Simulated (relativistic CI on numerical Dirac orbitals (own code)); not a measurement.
## Energy levels of Cm2+

Computed by Dirac-Coulomb-Breit CI, KLI orbitals optimised for each configuration, a model potential for QED, valence Slater integrals scaled by 0.85, P86 correlation estimate, and configurations built on the next ion tied to the tabulated ionisation energy (semi-empirical) (own radial code, finite nucleus).

CI space (outside the closed core [Rn]): 5f8, 5f7.6d, 5f7.7s, 5f7.7p, 5f7.8s, 5f6.7s2, 5f7.8p. Levels of other configurations are missing.

The lowest level is 5f8 7F_6, with 78 % of that term; Hund's rules for 5f8 give 7F with J = 6, in agreement.

| No. | Configuration | Term | J | E (eV) | % | Landé g | jj configuration (%) |
| --- | --- | --- | --- | --- | --- | --- | --- |
| 1 | 5f8 | 7F | 6 | 0.0000 | 78 | 1.457 | 5f5/2^5 5f7/2^3 (40) |
| 2 | 5f8 | 7F | 5 | 0.4691 | 85 | 1.467 | 5f5/2^5 5f7/2^3 (44) |
| 3 | 5f8 | 7F | 4 | 0.4844 | 60 | 1.454 | 5f7/2^2 (31) |
| 4 | 5f8 | 7F | 3 | 0.7553 | 74 | 1.467 | 5f5/2^5 5f7/2^3 (46) |
| 5 | 5f7(8S°).6d | 9D° | 2 | 0.7662 | 82 | 2.581 | 5f5/2^4 5f7/2^3 6d3/2 (35) |
| 6 | 5f7(8S°).6d | 9D° | 3 | 0.8063 | 79 | 2.015 | 5f5/2^4 5f7/2^3 6d3/2 (32) |
| 7 | 5f8 | 7F | 2 | 0.8323 | 70 | 1.466 | 5f5/2^4 5f7/2^4 (44) |
| 8 | 5f7(8S°).6d | 9D° | 4 | 0.8756 | 75 | 1.792 | 5f5/2^4 5f7/2^3 6d3/2 (27) |
| 9 | 5f7(8S°).7s | 9S° | 4 | 0.9525 | 81 | 1.948 | 5f5/2^4 5f7/2^3 7s (36) |
| 10 | 5f8 | 7F | 1 | 0.9579 | 76 | 1.472 | 5f5/2^5 5f7/2^3 (39) |
| 11 | 5f8 | 7F | 0 | 0.9895 | 75 |  | 5f5/2^4 5f7/2^4 (49) |
| 12 | 5f7(8S°).6d | 9D° | 5 | 1.0066 | 76 | 1.684 | 5f5/2^4 5f7/2^3 6d3/2 (19) |
| 13 | 5f7(8S°).6d | 9D° | 6 | 1.2545 | 83 | 1.636 | 5f5/2^4 5f7/2^3 6d5/2 (37) |
| 14 | 5f7(8S°).7s | 7S° | 3 | 1.4697 | 80 | 1.927 | 5f5/2^4 5f7/2^3 7s (36) |
| 15 | 5f8 | 5D | 4 | 1.6854 | 47 | 1.435 | 5f5/2^4 5f7/2^4 (41) |
| 16 | 5f8 | 3H | 6 | 1.8152 | 21 | 1.113 | 5f7/2^2 (61) |
| 17 | 5f8 | 5L | 10 | 2.1898 | 71 | 1.164 | 5f5/2^5 5f7/2^3 (66) |
| 18 | 5f8 | 5G | 4 | 2.2263 | 26 | 1.058 | 5f5/2^5 5f7/2^3 (40) |
| 19 | 5f8 | 5L | 7 | 2.3306 | 27 | 1.084 | 5f5/2^5 5f7/2^3 (83) |
| 20 | 5f8 | 5H | 5 | 2.3445 | 32 | 1.141 | 5f5/2^5 5f7/2^3 (63) |
| 21 | 5f7(8S°).6d | 7D° | 4 | 2.3552 | 59 | 1.584 | 5f5/2^4 5f7/2^3 6d5/2 (24) |
| 22 | 5f8 | 3P | 2 | 2.3980 | 44 | 1.403 | 5f7/2^2 (38) |
| 23 | 5f7(8S°).6d | 7D° | 5 | 2.4281 | 66 | 1.559 | 5f5/2^4 5f7/2^3 6d5/2 (21) |
| 24 | 5f7(8S°).6d | 7D° | 3 | 2.4410 | 66 | 1.677 | 5f5/2^4 5f7/2^3 6d5/2 (28) |
| 25 | 5f8 | 5G | 3 | 2.4723 | 47 | 0.890 | 5f5/2^5 5f7/2^3 (61) |
| 26 | 5f7(8S°).6d | 7D° | 2 | 2.5039 | 73 | 1.906 | 5f5/2^4 5f7/2^3 6d5/2 (29) |
| 27 | 5f8 | 5L | 9 | 2.5062 | 73 | 1.128 | 5f5/2^4 5f7/2^4 (51) |
| 28 | 5f8 | 5L | 8 | 2.5079 | 52 | 1.084 | 5f5/2^5 5f7/2^3 (58) |
| 29 | 5f8 | 5L | 6 | 2.5317 | 41 | 0.952 | 5f5/2^4 5f7/2^4 (50) |
| 30 | 5f7(8S°).6d | 7D° | 1 | 2.5883 | 82 | 2.832 | 5f5/2^4 5f7/2^3 6d5/2 (33) |
| 31 | 5f8 | 5G | 2 | 2.6582 | 74 | 0.465 | 5f5/2^4 5f7/2^4 (43) |
| 32 | 5f8 | 5D | 3 | 2.8497 | 57 | 1.383 | 5f5/2^3 5f7/2^5 (50) |
| 33 | 5f8 | 5H | 7 | 2.8651 | 41 | 1.101 | 5f5/2^4 5f7/2^4 (82) |
| 34 | 5f8 | 5I | 6 | 2.9055 | 28 | 1.147 | 5f5/2^5 5f7/2^3 (51) |
| 35 | 5f8 | 5F | 5 | 2.9175 | 43 | 1.276 | 5f5/2^5 5f7/2^3 (74) |
| 36 | 5f8 | 3P | 0 | 2.9260 | 38 |  | 5f5/2^5 5f7/2^3 (43) |
| 37 | 5f8 | 5F | 4 | 3.0592 | 40 | 1.228 | 5f5/2^4 5f7/2^4 (52) |
| 38 | 5f8 | 3H | 5 | 3.0712 | 23 | 1.118 | 5f5/2^5 5f7/2^3 (57) |
| 39 | 5f7(8S°).6d | 7D° | 4 | 3.0822 | 11 | 1.292 | 5f7/2 6d3/2 (49) |
| 40 | 5f8 | 5I | 8 | 3.1809 | 53 | 1.163 | 5f5/2^4 5f7/2^4 (63) |
| 41 | 5f8 | 5I | 7 | 3.1995 | 36 | 1.138 | 5f5/2^5 5f7/2^3 (52) |
| 42 | 5f7.6d | 7D° | 3 | 3.2045 | 14 | 1.432 | 5f7/2 6d3/2 (45) |
| 43 | 5f8 | 5F | 1 | 3.2582 | 26 | 0.955 | 5f5/2^5 5f7/2^3 (37) |
| 44 | 5f8 | 5I | 4 | 3.2605 | 40 | 0.876 | 5f5/2^4 5f7/2^4 (59) |
| 45 | 5f7(6I°).6d | 7K° | 4 | 3.3491 | 17 | 1.175 | 5f7/2 7s (27) |

Energies count from the lowest computed level; ° marks odd parity. Percentages are summed over parent terms; the parents shown are those of the largest component, closed shells are left out there. Filled j subshells are mostly left out of the jj labels.

The mean weight of the leading LS term, summed over parents, in these 45 levels is 54 %, and that of the leading jj configuration (from the same eigenvectors) 45 %.

Configurations that consist of the next ion and one excited electron were tied to the tabulated ionisation energy; Rydberg ones are usually within 1,000 to 3,000 cm⁻¹ and the lowest ones within about 6,000 (9,000 in d shells), while levels on excited terms of the next ion carry the error of that term, and the other configurations can be misplaced by 10,000 cm⁻¹ or more. Rates follow the energies as ν³ (E1, M1) or ν⁵ (E2), so rates, branching and lifetimes can be off by large factors. The fine structure of a lone outer electron comes out too small, for d and f at times inverted, and misplaced configurations move strength between like terms.

LS names give the leading component of a level, which can be under half, so a name can repeat, a term be missing and a line seem to break the LS rules.

Timing: the run behind this took 22 s of wall time on one thread (processor not recorded).
